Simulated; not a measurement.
# Reading a saddle point

A first-order saddle point of CH4Cl4Si, singlet, PBE0-D4/def2-TZVP, with one imaginary mode of 616i cm⁻¹:

Si1  (-0.600, 0.410, -0.636)
Cl2  (-1.941, -0.790, 1.021)
Cl3  (0.889, 1.293, -1.822)
Cl4  (-1.512, 2.117, -0.018)
Cl5  (-1.379, -0.828, -2.047)
H6  (-0.268, -0.589, 0.839)
C7  (0.946, -0.354, 0.577)
H8  (1.000, -0.976, 1.485)
H9  (1.467, -0.888, -0.213)
H10  (1.398, 0.606, 0.815)
(Å)

Basis: def2-TZVPP and def2-QZVPP; cores frozen in the correlated methods. Extrapolation: Hartree–Fock as exp(−7.88 √X), correlation as X^−2.97.

Problem. Which contacts change along the imaginary mode, and what lies on either side? (Judge from chemistry; the calculation decides.)

Solution. By the calculation: The step is SiCl₄ ([Cl][Si]([Cl])([Cl])[Cl]) + CH₄ → CH₃Cl₃Si ([CH3][Si]([Cl])([Cl])[Cl]) + HCl, with the molecules in contact on both sides. Shortening one way: Si1–C7, Cl2–H6; lengthening the same way: Si1–Cl2, H6–C7.
| pair | one side (Å) | saddle (Å) | other side (Å) |
| --- | --- | --- | --- |
| Si1–C7 | 4.66 | 2.11 | 1.84 |
| Cl2–H6 | 3.35 | 1.69 | 1.28 |
| Si1–Cl2 | 2.02 | 2.45 | 4.14 |
| H6–C7 | 1.09 | 1.26 | 3.59 |

Problem. Which side is lower, and how far does the saddle lie above each? (An estimate is asked for; the value comes from the calculation.)

Solution. By the calculation: The side with Si1–Cl2, H6–C7 short is lower by 70.3 kJ/mol; the saddle lies 302.3 kJ/mol above it and 232.0 kJ/mol above the other (CCSD(T) at an estimated basis limit (MP2 extrapolated from triple and quadruple zeta, plus CCSD(T) − MP2 in triple zeta); electronic energies).

No T1 diagnostic of these runs exceeds 0.010.

Labels in which every atom is bracketed show which atoms are joined, not bond orders.

For scale, one of the runs: CCSD(T)/def2-TZVPP, 297 basis functions, launched by `dft run in.yaml --threads 8 --pin off --events-out ev --progress --plain --max-ram 19148MiB`. Time: 11 min of wall clock on 8 CPU threads of an AMD EPYC; the host was shared. Peak host memory: 8.9 GiB.
